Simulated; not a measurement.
`CCB(F)Br` + `CC` → `CCB(F)CC` + HBr at 400 K and 1 bar (formal exchange of groups at a B–Br bond).

Isolated molecules relaxed with PBE0-D4/def2-TZVP; ΔE leaves out vibrations. CCSD(T)/CBS is the MP2 limit (def2-TZVPP, def2-QZVPP) plus CCSD(T) − MP2 in def2-TZVPP, frozen cores. This one scheme is used for every species. For Br outer-core shells are correlated without core-valence functions, which leaves a few kJ/mol of doubt a bond. Scalar relativity is left out up to krypton. Each species was taken in one conformer, which may not be the lowest.

```
   species  CCSD(T)/CBS energy (Eh)  H − E (kJ/mol)  S (J/(mol·K))
`CCB(F)Br`              -2777.13014           221.3          378.1
      `CC`                -79.71954           213.5          244.3
`CCB(F)CC`               -282.89838           399.5          413.0
       HBr              -2573.91920            27.6          207.2
```

H − E and S are ideal-gas, rigid-rotor, harmonic terms from PBE0-D4/def2-TZVP, for one conformer and one mirror image of each species. 1 Eh = 2625.50 kJ/mol, R = 8.31446 J/(mol·K).

Problem. By hand: ΔE, ΔH, ΔS and ΔG.

Solution. ΔE = (-282.89838) + (-2573.91920) − (-2777.13014) − (-79.71954) = 0.03210 Eh = 84.3 kJ/mol. Δ(H − E) = 399.5 + 27.6 − 221.3 − 213.5 = -7.7, so ΔH = 76.6 kJ/mol. ΔS = 413.0 + 207.2 − 378.1 − 244.3 = -2.2 J/(mol·K). ΔG = 76.6 − 400 × (-2.2)/1000 = 77.5 kJ/mol.

Problem. By hand: the equilibrium constant, and the temperature at which ΔG would vanish if ΔH and ΔS stayed fixed.

Solution. log₁₀ K = −ΔG/(RT ln 10) = -10.1. ΔH and −TΔS have one sign here, so there is no such temperature. One of them is within its doubt of zero, so this could turn.

The number of gas molecules stays the same, so ΔS is small and ΔH decides. A doubt of 5 kJ/mol in ΔE shifts log₁₀ K by 0.7 here. Other conformers and mirror images would add mixing entropy, several J/(mol·K) or more a flexible species. Modes under 60 cm⁻¹, often nearly free rotors, make the harmonic entropy too high. These are equilibria of isolated gas molecules and say nothing of rates. Largest T1 diagnostic: 0.011 (customary marks: 0.02 for closed shells, 0.045 for open ones).

Wall-clock times of runs on species here (2 to 16 atoms): PBE0-D4/def2-TZVPP single point (4 runs), 0.5 to 3.3 s each on 2 to 4 threads; PBE0-D4/def2-TZVP relaxation (4 runs), 2.5 s to 2.6 min each on 2 to 4 threads; MP2/def2-QZVPP single point (2 runs), 18 to 30 s each on 4 threads; PBE0-D4/def2-TZVP vibrational analysis (4 runs), 3.5 s to 3.4 min each on 2 to 4 threads; CCSD(T)/def2-TZVPP single point (4 runs), 0.89 s to 5.1 min each on 2 to 4 threads; CCSD(T)/def2-QZVPP single point (2 runs), 6.5 s to 4.8 min each on 2 threads. They ran on various AMD EPYC, Arm Neoverse and Intel Xeon processors (where recorded). Some hosts were shared, so the times are rough. The program was a development build.
